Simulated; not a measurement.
Reactions of BF3H2Si (`B[Si](F)(F)F`).

Calculated with an electronic-structure code (gas phase, PBE0-D4/def2-TZVP geometries, no zero-point term in ΔE). CBS: MP2 limit from def2 TZ/QZ plus the TZ coupled-cluster correction, frozen cores. This one scheme is used for every species. DFT in def2-TZVPP. For Ga outer-core shells are correlated without core-valence functions, which leaves a few kJ/mol of doubt a bond. Scalar relativity is left out up to krypton. Each species was taken in one conformer, which may not be the lowest. Close contacts that the SMILES don't draw, and that count in the energies: O···B 1.66 Å in `BC(O)O`; B···O 1.72 Å in `BOC(B)O`.

```csv
reaction,CCSD(T)/CBS(def2) (kJ/mol)
`B[Si](F)(F)F` + `C=CN[SiH3]` → `BN([SiH3])C=C` + `F[SiH](F)F`,?
`B[Si](F)(F)F` + `CBN(C)C` → `CB[Si](F)(F)F` + `BN(C)C`,?
`B[Si](F)(F)F` + `B[SiH2]O` → `BO[SiH2]B` + `F[SiH](F)F`,-170
`B[Si](F)(F)F` + `[CH3][Zn][S][Si](C)(C)C` → `[CH3][Zn][S][Si](F)(F)F` + `B[Si](C)(C)C`,?
`B[Si](F)(F)F` + `BC(O)O` → `BOC(B)O` + `F[SiH](F)F`,-150
`B[Si](F)(F)F` + `O[SiH](O)O[SiH2]F` → `O[SiH](O)O[Si](F)(F)F` + `B[SiH2]F`,-5
`B[Si](F)(F)F` + `N#C[SiH2]Cl` → `BC#N` + `F[Si](F)(F)[SiH2]Cl`,-23
`B[Si](F)(F)F` + `CNBN` → `BNBNC` + `F[SiH](F)F`,-150
`B[Si](F)(F)F` + `O[SiH](S)Cl` → `BO[SiH](S)Cl` + `F[SiH](F)F`,-159
`B[Si](F)(F)F` + `[NH2][GaH2]` → `B[NH][GaH2]` + `F[SiH](F)F`,-161
```

(1) Fill in the missing values. (An estimate is asked.)

Largest T1 diagnostic: 0.014, for `[NH2][GaH2]`.

Answers

(1) Computed: `B[Si](F)(F)F` + `C=CN[SiH3]` → `BN([SiH3])C=C` + `F[SiH](F)F`: -166.2 kJ/mol; `B[Si](F)(F)F` + `CBN(C)C` → `CB[Si](F)(F)F` + `BN(C)C`: -17.1 kJ/mol; `B[Si](F)(F)F` + `[CH3][Zn][S][Si](C)(C)C` → `[CH3][Zn][S][Si](F)(F)F` + `B[Si](C)(C)C`: +5.5 kJ/mol.

Wall times of runs on species here (5 to 19 atoms): PBE0-D4/def2-TZVPP single point (26 runs), 0.45 to 7.5 s each on 2 to 4 threads, plus one NVIDIA H100 GPU for 4 of the runs; PBE0-D4/def2-TZVP vibrational analysis (24 runs), 11 s to 5 min each on 2 to 4 threads, plus one NVIDIA H100 GPU for 5 of the runs. They ran on various AMD EPYC, Arm Neoverse and Intel Xeon processors (where recorded). Some hosts and some GPUs were shared, and the program was a development build.
